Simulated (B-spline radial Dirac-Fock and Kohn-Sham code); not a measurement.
**Ionisation of each subshell: U⁷³⁺**

System: U⁷³⁺ in the configuration [Ar] 3d1; nuclear rms radius 5.8571 fm (A = 238).

Level of theory: multi-electron Dirac-Fock with separately optimised hole states, Breit and Lamb-shift corrections added in first order; a B-spline atomic structure program. Correlation and solid-state effects are left out. Energies are counted from the vacuum level.

All terms are in eV, carry their sign (relaxation lowers the binding energy) and add up to the binding energy; ⟨r⟩ is the mean radius of the orbital in the initial state.

```csv
subshell,−ε (Koopmans),relaxation,Breit,QED,binding energy,⟨r⟩ (bohr)
K,122638.0,-42.80,-482.04,-256.60,121856.6,0.014
L1,27941.3,-10.33,-59.98,-43.30,27827.7,0.056
L2,27183.2,-13.93,-96.15,-3.69,27069.4,0.045
L3,23293.0,-10.30,-49.95,-5.95,23226.8,0.055
M1,10897.5,-1.36,-14.36,-11.49,10870.3,0.140
M2,10585.9,-1.76,-23.34,-1.50,10559.3,0.130
M3,9563.1,-1.27,-12.05,-1.99,9547.8,0.146
"M4,5",9087.1,-1.70,-6.98,0.19,9078.6,0.128
```

For the deepest level, K (1s), the Breit terms make up -0.396 % of the binding energy, QED -0.211 % and orbital relaxation -0.035 %.

Spin-orbit splittings: 2p 3842.6 eV, 3p 1011.5 eV.

Going to the tabulated ground configuration of the next ion removes an electron from M4,5 (3d), computed at 9078.6 eV. NIST lists 9210 ± 90 eV as the ionisation energy of this species (theoretical), +131.40 eV from the computed value. Where a p, d or f shell is open in either ion the computed value averages over both j values and all terms, while the table refers to the lowest levels; that difference holds spin-orbit splitting (largest in heavy or highly charged ions), term energies where several electrons share open shells, and correlation, and it can reach 10 % or more.
